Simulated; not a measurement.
Born–Oppenheimer molecular dynamics of BH$_{7}$N$_{2}$S (11 atoms, charge 0, multiplicity 1). It starts at the highest image of a converged band. Of that band: A structure lower than the last end lies on the path between it and the top, so the climb from that side starts below the end, which may itself be a saddle point or a shallow side well. Neighbouring images differ by up to 2.0 eV, so the band resolves the path poorly. A vibrational analysis at the climbing image gives one clearly imaginary mode, 807i cm⁻¹: a first-order saddle point.

Level of theory: RKS PBE-D4/6-31G*.

```
ensemble                      : NVE (velocity Verlet)
time step                     : 0.5 fs
steps asked                   : 200
starting velocities drawn for : 300 K
seed                          : 4038
```

First frame:

```xyz
11
Properties=species:S:1:pos:R:3
B -0.027 0.238 -0.092
H -0.144 -0.418 1.104
N 1.334 0.249 -0.589
H 1.548 -0.455 -1.296
H 1.764 1.145 -0.807
N -1.189 -0.211 -0.816
H -2.069 -0.402 -0.338
H -1.342 0.180 -1.745
S -0.137 2.235 0.981
H -1.487 2.296 0.844
H -0.216 0.554 1.335
```

Question: How far do the bonds stretch over the last three quarters of this one trajectory? (Pairs bonded in most of those frames.)

Answer: 
```csv
bond,mean (Å),spread (Å),shortest,longest
B1–H2,1.220,0.026,1.17,1.26
B1–N3,1.465,0.035,1.40,1.51
B1–N6,1.426,0.017,1.40,1.47
N3–H4,1.032,0.037,0.96,1.09
N3–H5,1.032,0.033,0.97,1.09
N6–H7,1.021,0.021,0.98,1.06
N6–H8,1.025,0.029,0.98,1.07
S9–H10,1.357,0.006,1.35,1.37
S9–H11,1.381,0.037,1.32,1.44
```

Mean temperature of the second half: 1138 K. The conserved energy stayed within 0.41 meV per atom of its start (net change 0.22 meV per atom), so the integration is sound. The kinetic energy rose, since the run started high on the potential surface and went downhill. It ends in pieces (BH5N2 + H2S), so much of that is their flight and rotation, not heat. A run of 0.1 ps of so small a system gives no equilibrium averages. The orbitals stay closed-shell, which can raise the energy where a bond breaks towards radicals; this wasn't checked here.

The run took 4.1 min on 1 thread of Intel(R) Xeon(R) 6975P-C (Granite Rapids), with other jobs on the host, peak memory 0.13 GiB.
